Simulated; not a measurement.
Reactions of `[SiH3][GeH]1[CH2][SiH2]1`.

Calculated with an electronic-structure code (gas phase, PBE0-D4/def2-TZVP geometries, no zero-point term in ΔE). CCSD(T)/CBS is the MP2 limit (def2-TZVPP, def2-QZVPP) plus CCSD(T) − MP2 in def2-TZVPP, frozen cores. This one scheme is used for every species, atoms too. For atomizations the MP2-based limit and the directly extrapolated one differ by several kJ/mol either way, and by 10 to 25 for some Ge, Se and Sn compounds, so smaller differences from it don't rank the levels. Functionals use def2-TZVPP. Open shells (•) are unrestricted, without spin–orbit coupling. Spin–orbit coupling would lower the free atoms: a little for C, Si; clearly for Ge. def2 core potentials past Kr. For Ge, Sn outer-core shells are correlated without core-valence functions, so the limit isn't a true one: a few kJ/mol of doubt a bond, and 10 to 20 or more in all where bonds break to atoms. Scalar relativity is left out up to krypton. Each species was taken in one conformer, which may not be the lowest.

| reaction | PBE0-D4 (kJ/mol) | PBE-D4 (kJ/mol) | CCSD(T)/CBS(def2) (kJ/mol) |
| --- | --- | --- | --- |
| `[SiH3][GeH]1[CH2][SiH2]1` + `F[SiH]1CO1` → `F[Si@@H]1O[C@H]1[SiH3]` + `[CH2]1[SiH2][GeH2]1` | 38 | 38 | 33 |
| `[SiH3][GeH]1[CH2][SiH2]1` → C• + Ge• + 8 H• + 2 Si• | 3642 | 3655 | 3678 |
| `[SiH3][GeH]1[CH2][SiH2]1` + `[F][ZnH]` → `[F][Zn][GeH]1[CH2][SiH2]1` + SiH₄ | -34 | -32 | -42 |
| `[SiH3][GeH]1[CH2][SiH2]1` → `[CH2]1[SiH2][GeH2]1` + `[SiH2]` | 284 | 278 | 269 |
| `[SiH3][GeH]1[CH2][SiH2]1` + `CO[SiH](N)Cl` → `CO[Si](N)([SiH3])Cl` + `[CH2]1[SiH2][GeH2]1` | 29 | 27 | 35 |
| `[SiH3][GeH]1[CH2][SiH2]1` + `[OH][SnH2][OH]` → `[OH][SnH2][O][SiH3]` + `[CH2]1[SiH2][GeH2]1` | -57 | -49 | -71 |
| `[SiH3][GeH]1[CH2][SiH2]1` + `[OH][Al]([OH])[F]` → `[OH][Al]([F])[O][SiH3]` + `[CH2]1[SiH2][GeH2]1` | -61 | -52 | -74 |
| `[SiH3][GeH]1[CH2][SiH2]1` + `CCB(O)O` → `CCB(O)O[SiH3]` + `[CH2]1[SiH2][GeH2]1` | -41 | -35 | -55 |
| `[SiH3][GeH]1[CH2][SiH2]1` + H₂O → `[OH][GeH]1[CH2][SiH2]1` + SiH₄ | 29 | 28 | 25 |
| `[SiH3][GeH]1[CH2][SiH2]1` + H₂ → `[CH2]1[SiH2][GeH2]1` + SiH₄ | 16 | 21 | 13 |

Largest T1 diagnostic: 0.018, for `[F][ZnH]`.

Wall-clock times of runs on species here (2 to 15 atoms): CCSD(T)/def2-QZVPP single point (4 runs), 0.15 to 12 s each on 2 threads; PBE0-D4/def2-TZVPP single point (19 runs), 0.05 to 22 s each on 2 to 4 threads, plus one NVIDIA H100 GPU for 3 of the runs; PBE0-D4/def2-TZVP relaxation (19 runs), 0.15 to 89 s each on 2 to 4 threads, plus one NVIDIA H100 GPU for 3 of the runs; PBE0-D4/def2-TZVP vibrational analysis (16 runs), 0.15 s to 4.5 min each on 2 to 4 threads, plus one NVIDIA H100 GPU for one of the runs. They ran on various AMD EPYC, Arm Neoverse and Intel Xeon processors (where recorded). Some hosts and some GPUs were shared, so the times are rough. The program was a development build.
